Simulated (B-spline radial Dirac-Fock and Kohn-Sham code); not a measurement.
# Core and valence levels of Hs⁸⁸⁺

System: hassium as Hs⁸⁸⁺, [Ar] 3d2 (predicted ground configuration); nuclear rms radius 5.9666 fm (A = 269).

Method: multi-electron Dirac-Fock with separately optimised hole states, Breit and Lamb-shift corrections added in first order. Computed with an atomic code on a B-spline grid. No correlation. Energies are counted from the vacuum level.

All terms are in eV, carry their sign (relaxation lowers the binding energy) and add up to the binding energy; ⟨r⟩ is the mean radius of the orbital in the initial state.

| subshell | −ε (Koopmans) | relaxation | Gaunt | retardation | self-energy | vacuum polarisation | binding energy | ⟨r⟩ (bohr) |
| --- | --- | --- | --- | --- | --- | --- | --- | --- |
| 1s | 182838.2 | -54.17 | -947.93 | 91.59 | -685.62 | 223.77 | 181465.8 | 0.011 |
| 2s | 43157.6 | -13.41 | -126.63 | 10.43 | -129.28 | 42.10 | 42940.8 | 0.043 |
| 2p1/2 | 42184.4 | -18.51 | -203.59 | 12.74 | -25.44 | 9.28 | ? | 0.034 |
| 2p3/2 | 33230.9 | -11.68 | -110.99 | 28.53 | -12.64 | -0.95 | 33123.1 | 0.046 |
| 3s | 16634.9 | -1.82 | -32.08 | 3.42 | -33.09 | 11.09 | 16582.4 | 0.109 |
| 3p1/2 | 16227.1 | -2.46 | -49.83 | 3.41 | -7.86 | 2.83 | 16173.2 | 0.101 |
| 3p3/2 | 13840.7 | -1.49 | -28.25 | 8.28 | -4.51 | -0.26 | 13814.5 | 0.120 |
| 3d | 13116.0 | -1.95 | -16.15 | 3.20 | 0.36 | -0.28 | 13101.2 | 0.107 |

Q: Which binding energy belongs in the row of 2p1/2?

A: 41958.9 eV, the sum of the terms in that row (to rounding).

For the deepest level, K (1s), the Breit terms make up -0.472 % of the binding energy, QED -0.255 % and orbital relaxation -0.030 %.

Spin-orbit splittings: 2p 8835.7 eV, 3p 2358.8 eV.

Going to the tabulated ground configuration of the next ion removes an electron from M4,5 (3d), computed at 13101.2 eV. NIST lists 13400 ± 300 eV as the ionisation energy of this species (theoretical), +298.85 eV from the computed value, within the stated uncertainty.
